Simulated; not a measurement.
# A geometry optimisation of C4O4Os with PBE0-D4/def2-SVP

The starting geometry of this gas-phase singlet was optimised with GFN2-xTB; its bonds are those of `[O+]#[C][Os-4]([C]#[O+])([C]#[O+])[C]#[O+]`.

| atom | x (Å) | y (Å) | z (Å) |
| --- | --- | --- | --- |
| C | 1.5564 | -0.8946 | -0.6940 |
| C | -1.8267 | 0.4025 | -0.2264 |
| C | 0.6491 | 1.6963 | -0.1688 |
| C | -0.3964 | -1.5231 | 1.2076 |
| O | 2.2756 | -1.4297 | -1.4064 |
| O | -2.8617 | 0.5400 | -0.6966 |
| O | 1.0772 | 2.7328 | 0.0628 |
| O | -0.5115 | -2.1570 | 2.1542 |
| Os | -0.0038 | -0.0801 | 0.0303 |

Problem. Predict what it relaxes into with PBE0-D4/def2-SVP.

Solution. It keeps its bonds, and is `[O+]#[C][Os-4]([C]#[O+])([C]#[O+])[C]#[O+]`.

The energy falls by 0.17 eV over 8 steps:

| step | E − E(last) (eV) |
| --- | --- |
| 1 | 0.172 |
| 2 | 0.028 |
| 3 | 0.013 |
| 4 | 0.003 |
| 5 | 0.000 |
| 6 | 0.000 |
| 7 | 0.000 |
| 8 | 0.000 |

Final geometry (Å):

```csv
atom,x (Å),y (Å),z (Å)
C,1.5797,-0.9107,-0.7134
C,-1.8602,0.4083,-0.2395
C,0.6623,1.7293,-0.1643
C,-0.4003,-1.5437,1.2339
O,2.3863,-1.4367,-1.3317
O,-2.9291,0.6015,-0.5994
O,1.0833,2.7879,-0.0563
O,-0.5589,-2.2696,2.1043
Os,-0.0046,-0.0792,0.0292
```

No frequencies were run, so the end isn't proven a minimum. Atoms past krypton carry core potentials, without spin–orbit terms. Run with an electronic-structure code, 47 s on 2 threads of Arm Neoverse V2 (shared host).
